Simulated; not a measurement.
Ionisation ladder of mendelevium, from Md to Md9+. Each ion is in the ground configuration listed by NIST, and IE = E(next ion) - E(this ion). Method: scalar-relativistic Kohn-Sham, PBE, spin-polarised, spherical densities, finite nucleus; open shells are filled with parallel spins first (spin-orbit coupling, left out, can overturn this in heavy ions); Fermi nuclear charge, rms radius 5.89 fm (estimated from 0.836 A^(1/3) + 0.57 fm); computed with a radial shooting solver on a logarithmic mesh with Libxc functionals.

species  configuration  IE, Delta-SCF (eV)  <r> HOMO (bohr)
Md       [Rn] 5f13 7s2               6.580             3.82
Md+      [Rn] 5f13 7s1              12.960             3.44
Md2+         [Rn] 5f13              27.509             1.08
Md3+         [Rn] 5f12                   ?             1.04
Md4+         [Rn] 5f11              60.631             1.00
Md5+         [Rn] 5f10              79.002            0.973
Md6+          [Rn] 5f9                   ?            0.947
Md7+          [Rn] 5f8                   ?            0.925
Md8+          [Rn] 5f7              145.48             1.35
Md9+          [Rn] 5f6                   ?             1.32

Estimate the withheld Delta-SCF values.

Answer. Md3+: 43.399 eV (NIST 40.0); Md6+: 98.377 eV (NIST 96); Md7+: 118.65 eV (NIST 115); Md9+: 167.86 eV (NIST 162).

Time and hardware: 11 timed runs behind this needed 0.34 to 4.2 s of wall time each (median 0.41 s), on one thread (processor not recorded).
